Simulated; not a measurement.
Results of a calculation; reference values are marked as such.
The barium ion Ba2+, 54 electrons, occupied as [Xe]. Code: a radial shooting solver on a logarithmic mesh with Libxc functionals. Model: scalar-relativistic Kohn-Sham, SCAN, spin-polarised, spherical densities, finite nucleus; meta-GGA in the generalised Kohn-Sham scheme; Fermi nuclear charge, rms radius 4.8378 fm.

Normalised radial functions P(r) = r R(r), r in bohr:

r	4d	5s
0.001568	0.0000	0.0442
0.002074	0.0000	0.0553
0.002745	0.0001	0.0685
0.003632	0.0002	0.0836
0.004805	0.0003	0.1001
0.006358	0.0007	0.1166
0.008412	0.0016	0.1305
0.01113	0.0034	0.1377
0.01473	0.0072	0.1323
0.01949	0.0151	0.1071
0.02578	0.0307	0.0553
0.03411	0.0604	-0.0242
0.04514	0.1139	-0.1202
0.05972	0.2026	-0.2014
0.07902	0.3338	-0.2173
0.1046	0.4971	-0.1213
0.1383	0.6458	0.0810
0.183	0.6827	0.2824
0.2422	0.4935	0.3039
0.3204	0.0286	0.0444
0.424	-0.5999	-0.3424
0.561	-1.1081	-0.4834
0.7422	-1.2290	-0.1498
0.9821	-0.9574	0.4596
1.299	-0.5409	0.8780
1.719	-0.2171	0.8622
2.275	-0.0592	0.5455
3.01	-0.0100	0.2239
3.983	-0.0009	0.0550
5.269	0.0000	0.0070

4d: eigenvalue -103.61 eV, 1 radial node at r = 0.325 bohr, <r> = 0.801 bohr, 90 % of the charge inside 1.21 bohr. 5s: eigenvalue -46.947 eV, 4 radial nodes at r = 0.0316, 0.125, 0.331, 0.799 bohr, <r> = 1.64 bohr, 90 % of the charge inside 2.36 bohr.

Empty levels of this run are not shown, since the potential may be unsettled where no density lies.

Cost: the run behind this needed 0.35 s on one thread (processor not recorded).
